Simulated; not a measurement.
Values are calculated unless marked as measured or tabulated.
All-electron atom: Mc in [Rn] 5f14 6d10 7s2 7p(up 3, down 0) (a chosen configuration; the ground configuration is not known).

Level of theory: scalar-relativistic Kohn-Sham, PBE, spin-polarised, spherical densities, finite nucleus; Fermi nuclear charge, rms radius 6.1 fm (estimated from 0.836 A^(1/3) + 0.57 fm) (a radial shooting solver on a logarithmic mesh with Libxc functionals).

Energy parts (eV):
part                       energy
total                 -1372177.14
kinetic                1862099.29
electron-nucleus      -3697846.40
Hartree                 483125.29
exchange-correlation    -19555.31

Orbitals (lengths in bohr, moments of r in powers of bohr):
[
 {"orbital": "1s up", "occ.": "1", "eigenvalue (eV)": "-206853.2", "<r^2>": "0.0001275"},
 {"orbital": "1s down", "occ.": "1", "eigenvalue (eV)": "-206853.2", "<r^2>": "0.0001275"},
 {"orbital": "2s up", "occ.": "1", "eigenvalue (eV)": "-42694.21", "<r^2>": "0.001846"},
 {"orbital": "2s down", "occ.": "1", "eigenvalue (eV)": "-42694.20", "<r^2>": "0.001846"},
 {"orbital": "2p up", "occ.": "3", "eigenvalue (eV)": "-31418.98", "<r^2>": "0.001988"},
 {"orbital": "2p down", "occ.": "3", "eigenvalue (eV)": "-31418.96", "<r^2>": "0.001988"},
 {"orbital": "3s up", "occ.": "1", "eigenvalue (eV)": "-11523.51", "<r^2>": "0.01210"},
 {"orbital": "3s down", "occ.": "1", "eigenvalue (eV)": "-11523.50", "<r^2>": "0.01210"},
 {"orbital": "3p up", "occ.": "3", "eigenvalue (eV)": "-8527.685", "<r^2>": "0.01490"},
 {"orbital": "3p down", "occ.": "3", "eigenvalue (eV)": "-8527.673", "<r^2>": "0.01490"},
 {"orbital": "3d up", "occ.": "5", "eigenvalue (eV)": "-6811.525", "<r^2>": "0.01282"},
 {"orbital": "3d down", "occ.": "5", "eigenvalue (eV)": "-6811.515", "<r^2>": "0.01282"},
 {"orbital": "4s up", "occ.": "1", "eigenvalue (eV)": "-3341.239", "<r^2>": "0.05397"},
 {"orbital": "4s down", "occ.": "1", "eigenvalue (eV)": "-3341.223", "<r^2>": "0.05397"},
 {"orbital": "4p up", "occ.": "3", "eigenvalue (eV)": "-2373.282", "<r^2>": "0.06975"},
 {"orbital": "4p down", "occ.": "3", "eigenvalue (eV)": "-2373.266", "<r^2>": "0.06975"},
 {"orbital": "4d up", "occ.": "5", "eigenvalue (eV)": "-1721.240", "<r^2>": "0.07538"},
 {"orbital": "4d down", "occ.": "5", "eigenvalue (eV)": "-1721.223", "<r^2>": "0.07538"},
 {"orbital": "4f up", "occ.": "7", "eigenvalue (eV)": "-1129.885", "<r^2>": "0.06765"},
 {"orbital": "4f down", "occ.": "7", "eigenvalue (eV)": "-1129.869", "<r^2>": "0.06765"},
 {"orbital": "5s up", "occ.": "1", "eigenvalue (eV)": "-893.9177", "<r^2>": "0.2061"},
 {"orbital": "5s down", "occ.": "1", "eigenvalue (eV)": "-893.8876", "<r^2>": "0.2061"},
 {"orbital": "5p up", "occ.": "3", "eigenvalue (eV)": "-569.6080", "<r^2>": "0.2809"},
 {"orbital": "5p down", "occ.": "3", "eigenvalue (eV)": "-569.5809", "<r^2>": "0.2809"},
 {"orbital": "5d up", "occ.": "5", "eigenvalue (eV)": "-329.5875", "<r^2>": "0.3576"},
 {"orbital": "5d down", "occ.": "5", "eigenvalue (eV)": "-329.5525", "<r^2>": "0.3576"},
 {"orbital": "5f up", "occ.": "7", "eigenvalue (eV)": "-111.7421", "<r^2>": "0.4972"},
 {"orbital": "5f down", "occ.": "7", "eigenvalue (eV)": "-111.6931", "<r^2>": "0.4972"},
 {"orbital": "6s up", "occ.": "1", "eigenvalue (eV)": "-176.2358", "<r^2>": "0.8260"},
 {"orbital": "6s down", "occ.": "1", "eigenvalue (eV)": "-176.1550", "<r^2>": "0.8261"},
 {"orbital": "6p up", "occ.": "3", "eigenvalue (eV)": "-85.6751", "<r^2>": "1.297"},
 {"orbital": "6p down", "occ.": "3", "eigenvalue (eV)": "-85.6076", "<r^2>": "1.295"},
 {"orbital": "6d up", "occ.": "5", "eigenvalue (eV)": "-21.6677", "<r^2>": "2.502"},
 {"orbital": "6d down", "occ.": "5", "eigenvalue (eV)": "-21.3212", "<r^2>": "2.435"},
 {"orbital": "7s up", "occ.": "1", "eigenvalue (eV)": "-18.7578", "<r^2>": "4.818"},
 {"orbital": "7s down", "occ.": "1", "eigenvalue (eV)": "-17.6558", "<r^2>": "4.666"},
 {"orbital": "7p up", "occ.": "3", "eigenvalue (eV)": "-4.7905", "<r^2>": "12.02"},
 {"orbital": "7p down", "occ.": "0", "eigenvalue (eV)": "-3.0785", "<r^2>": "12.19"}
]

The highest occupied level is 7p up at -4.790 eV. Summed over all electrons, <r^2> = 94.79 bohr^2, which gives a Langevin (diamagnetic) susceptibility term of -75.1 x 10^-6 cm^3/mol. Spin moment in Bohr magnetons: 3. The spin density at the nucleus is -174.9 e/bohr^3 (1s -4.7, 2s 2.4, 3s 1.3, 4s 0.2, 5s 1.3, 6s 2.7, 7s -178.2). The electron density at the nucleus is 5.385e+07 e/bohr^3 (large components only).

Run time: the calculation behind this took 0.51 s of wall time on one thread (processor not recorded).
